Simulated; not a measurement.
All-electron atom: Th0.7+ in [Hg] 6p(1/2: 2, 3/2: 3.3) 6d2 7s2 (fractional occupations, a model configuration). All-electron calculation, Dirac Kohn-Sham, PBE, spin-unpolarised, spherical densities, finite nucleus; open shells fill j = l - 1/2 first; Fermi nuclear charge, rms radius 5.7848 fm. Program: a radial shooting solver on a logarithmic mesh with Libxc functionals.

Normalised radial functions P(r) = r R(r) (large component), r in bohr:

r,5d3/2,7s1/2
0.002324,0.0004,0.0382
0.0032,0.0008,0.0436
0.004372,0.0017,0.0475
0.00602,0.0036,0.0480
0.008225,0.0075,0.0425
0.01133,0.0159,0.0280
0.01547,0.0327,0.0034
0.02131,0.0664,-0.0304
0.02911,0.1257,-0.0617
0.04009,0.2232,-0.0720
0.05521,0.3511,-0.0379
0.07542,0.4553,0.0362
0.1039,0.4277,0.0995
0.1419,0.1521,0.0662
0.1954,-0.3375,-0.0688
0.267,-0.6647,-0.1417
0.3676,-0.4021,-0.0045
0.5023,0.3931,0.1880
0.6917,1.1081,0.1219
0.9525,1.1460,-0.1881
1.301,0.6876,-0.3091
1.792,0.2415,-0.0111
2.448,0.0486,0.4244
3.372,0.0045,0.6136
4.606,0.0002,0.4627
6.343,0.0000,0.1996
8.666,0.0000,0.0482
11.93,0.0000,0.0051

5d3/2: eigenvalue -101.01 eV, 2 radial nodes at r = 0.158, 0.436 bohr, <r> = 0.913 bohr, 90 % of the charge inside 1.33 bohr. 7s1/2: eigenvalue -8.503 eV, 6 radial nodes at r = 0.0160, 0.0656, 0.168, 0.370, 0.792, 1.81 bohr, <r> = 3.76 bohr, 90 % of the charge inside 5.38 bohr.

Cost: the run behind this took 0.24 s (wall time) on one thread (processor not recorded).
